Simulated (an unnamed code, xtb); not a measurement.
Molecule: Li₂Cl₂, net charge 0, singlet state. SMILES: [Cl-].[Cl-].[Li+].[Li+]

Atoms: Li1, Cl2, Li3, Cl4. Bonds: Li1-Cl2, Li1-Cl4, Cl2-Li3, Li3-Cl4. The four atoms form a planar rhombus; Li1-Li3 is the non-bonded distance across the ring.

Optimised distances (Å) and angles (degrees) at several levels: GFN-FF with xtb; GFN1-xTB with xtb; GFN2-xTB with xtb; PBE/def2-TZVP with the unnamed code; B3LYP-D3(BJ)/def2-TZVP with the unnamed code; wB97X-V/def2-TZVP with the unnamed code; MP2/def2-TZVP (frozen core, Li 1s included in the core) with the unnamed code.

| coordinate | GFN-FF | GFN1-xTB | GFN2-xTB | PBE/def2-TZVP | B3LYP-D3(BJ)/def2-TZVP | wB97X-V/def2-TZVP | MP2/def2-TZVP |
|---|---|---|---|---|---|---|---|
| Li1-Cl2 | 2.221 | 2.137 | 2.156 | 2.199 | 2.194 | 2.195 | 2.211 |
| Li1-Li3 | 2.736 | 2.494 | 2.818 | 2.566 | 2.566 | 2.587 | 2.617 |
| Cl2-Li3 | 2.221 | 2.137 | 2.156 | 2.199 | 2.194 | 2.195 | 2.211 |
| Cl2-Li1-Li3 | 52.0 | 54.3 | 49.2 | 54.3 | 54.2 | 53.9 | 53.7 |
| Cl2-Li1-Cl4 | 104.0 | 108.6 | 98.4 | 108.6 | 108.4 | 107.8 | 107.4 |
| Li3-Li1-Cl4 | 52.0 | 54.3 | 49.2 | 54.3 | 54.2 | 53.9 | 53.7 |
| Li1-Cl2-Li3 | 76.0 | 71.4 | 81.6 | 71.4 | 71.6 | 72.2 | 72.6 |
